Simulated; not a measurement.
Question: At73+, 12 electrons, occupied as [Ne] 3s2. Calculated with a radial shooting solver on a logarithmic mesh with Libxc functionals: scalar-relativistic Kohn-Sham, LDA (Slater exchange, Perdew-Wang correlation), spin-polarised, spherical densities, finite nucleus; Fermi nuclear charge, rms radius 5.5391 fm. Some entries of the table are withheld. Estimate them.

orbital,occ.,eigenvalue (hartree),r(max) (bohr)
1s,2,-3773.023,0.009308
2s,2,-878.3379,0.05401
2p,6,(1),0.04513
3s,2,-360.1925,0.1455
3p,0,-333.0356,(2)
3d,0,-313.4065,0.1144
4s,0,(3),0.2873
4f,0,(4),0.2117

Answer: 
(1) 2p eigenvalue (hartree): -785.0085
(2) 3p r(max) (bohr): 0.1441
(3) 4s eigenvalue (hartree): -193.3399
(4) 4f eigenvalue (hartree): -170.6600

The calculation behind this took 0.11 s on one thread (processor not recorded).
